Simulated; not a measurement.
Isoelectronic series with 15 electrons, all held in the configuration [Ne] 3s2 3p3, which need not be the ground one along the series. Method: scalar-relativistic Kohn-Sham, BLYP, spin-polarised, spherical densities, finite nucleus; open shells are filled with parallel spins first (spin-orbit coupling, left out, can overturn this in heavy ions); Fermi nuclear charge, rms radius of each element as measured or else 0.836 A^(1/3) + 0.57 fm; computed with a radial shooting solver on a logarithmic mesh with Libxc functionals. Total energies (hartree) and orbital eigenvalues (Ry):

| ion | E (hartree) | 3p up | 3s down | 3s up |
|---|---|---|---|---|
| P | -342.13386 | -0.43782 | -0.89729 | -1.06608 |
| Ca5+ | -672.47379 | -7.20608 | -8.31880 | -8.71700 |
| Mn10+ | -1119.72910 | -19.82901 | -21.66337 | -22.27257 |
| Zn15+ | -1685.34687 | -38.14623 | -40.80354 | -41.61819 |
| Br20+ | -2371.41829 | -62.16336 | -65.79934 | -66.81750 |
| Zr25+ | -3180.58169 | -91.92510 | -96.76682 | -97.98836 |
| Rh30+ | -4116.04089 | -127.4972 | -133.8623 | -135.2882 |
| Sn35+ | -5181.63711 | -168.9621 | -177.2815 | -178.9136 |
| Cs40+ | -6381.9193 | -216.4170 | -227.2631 | -229.1040 |
| Nd45+ | -7722.2654 | -269.9746 | -284.0951 | -286.1478 |
| Tb50+ | -9208.9940 | -329.7628 | -348.1220 | -350.3903 |
| Yb55+ | -10849.5233 | -395.9254 | -419.7562 | -422.2442 |
| Re60+ | -12652.8470 | -468.6228 | -499.4995 | -502.2117 |
| Hg65+ | -14629.4105 | -548.0336 | -587.9502 | -590.8916 |
| At70+ | -16791.9217 | -634.3550 | -685.8418 | -689.0174 |
| Th75+ | -19155.0661 | -727.8054 | -794.0488 | -797.4638 |
| Am80+ | -21738.1856 | -828.6236 | -913.7043 | -917.3633 |
| Fm85+ | -24565.2500 | -937.0718 | -1046.234 | -1050.141 |
| Db90+ | -27663.7737 | -1053.441 | -1193.345 | -1197.503 |
| Ds95+ | -31070.6524 | -1178.046 | -1357.298 | -1361.705 |
| Mc100+ | -34834.6388 | -1311.235 | -1541.076 | -1545.729 |

Run times: 21 timed runs behind this needed 0.07 to 0.12 s of wall time each (median 0.08 s), on one thread (processor not recorded).
